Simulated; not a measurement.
The berkelium ion Bk89+, configuration [He] 2s2 2p4. Method: non-relativistic Kohn-Sham, LDA (Slater exchange, Perdew-Wang correlation), spin-unpolarised, spherical densities, point nucleus; relativity is left out, which matters for an element this heavy; computed with a radial shooting solver on a logarithmic mesh with Libxc functionals.

Unscreened Slater integrals over Kohn-Sham orbitals (hartree).

| integral | value |
|---|---|
| F0(2p,2p) | 16.987 |
| F2(2p,2p) | 8.1894 |
| F0(2p,2s) | 15.238 |
| G1(2p,2s) | 8.3716 |
| F0(2p,1s) | 22.801 |
| G1(2p,1s) | 4.6209 |
| F0(2s,2s) | 14.174 |
| F0(2s,1s) | 19.798 |
| G0(2s,1s) | 2.0226 |
| F0(1s,1s) | 60.248 |

Derived for the open shells (J is the average intra-shell exchange parameter used in DFT+U). 2p: J = F2/5 = 1.638 hartree.

Cost: the run behind this took 0.03 s on one thread (processor not recorded).
